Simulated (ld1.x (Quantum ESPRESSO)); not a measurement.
# Scattering properties, TM potential for Ra

Ra (Z = 88), norm-conserving Troullier–Martins (Kleinman–Bylander form), made with ld1.x (Quantum ESPRESSO) 7.5 (PBE, scalar-relativistic). Core [Rn], reference 6d0 7s2 7p0. Waves: 7s (bound): rc 3.80 bohr; 6d (bound, empty): rc 1.00 bohr; 7p (bound, empty): rc 3.40 bohr. Local part: the p channel. Core correction: a·sin(br)/r model core inside 0.80 bohr.

The phase is arctan(r·u′/u) with u = r·R(r), unwrapped; energies in Ry, scanned from -2 to 5 Ry. A pole is an energy at which the radial function vanishes at the test radius. The pseudo phase is shifted by a multiple of π to meet the all-electron one at the reference energy, and phase errors are pseudo minus all-electron; the curves can meet again beyond the range given. Levels narrower than the energy grid can be missing from the lists of poles.

Task: For each channel, where are the poles, and over which energies does the pseudopotential scatter like the atom?

Result:

| channel | radius (bohr) | reference energy (Ry) | poles, all-electron | poles, pseudo | unbroken range about the reference energy with phases within 0.05 rad | phase error 1 Ry above the reference energy (rad) |
| --- | --- | --- | --- | --- | --- | --- |
| s | 4.12 | -0.24 | 0.81, 4.81 | 0.78, 4.53 | below 2.2 | -0.006 |
| p | 4.12 | -0.07 | -1.16, 1.75 | 3.21 | -0.6 to 0.0 | +0.392 |
| d | 4.12 | -0.10 | 0.36, 3.33 | 0.40, 4.94 | below 0.7 | +0.073 |

Note: ghost state, extra bound levels that the all-electron valence spectrum of the same l lacks: s at -73.9 eV. A true bound ghost makes a file unfit for plane-wave use. The 6d radius (1.00 bohr) lies inside the outermost node of the all-electron wave (1.22 bohr), which a nodeless pseudo-wave cannot match soundly.

Phases in the p channel:

| E (Ry) | all-electron | pseudo |
| --- | --- | --- |
| -2.00 | 1.369 | -1.755 |
| -1.52 | 1.287 | -1.783 |
| -1.04 | -1.708 | -1.827 |
| -0.56 | -1.855 | -1.904 |
| -0.08 | -2.092 | -2.092 |
| 0.40 | -3.444 | -2.686 |
| 0.88 | -4.453 | -4.019 |
| 1.36 | -4.640 | -4.436 |
| 1.84 | -4.725 | -4.573 |
| 2.32 | -4.792 | -4.641 |
| 2.80 | -4.877 | -4.684 |
| 3.28 | -5.083 | -4.717 |
| 3.76 | -6.603 | -4.745 |
| 4.24 | -7.579 | -4.776 |
| 4.72 | -7.729 | -4.816 |

The run behind this took 2.4 s of wall time on one thread (processor not recorded).
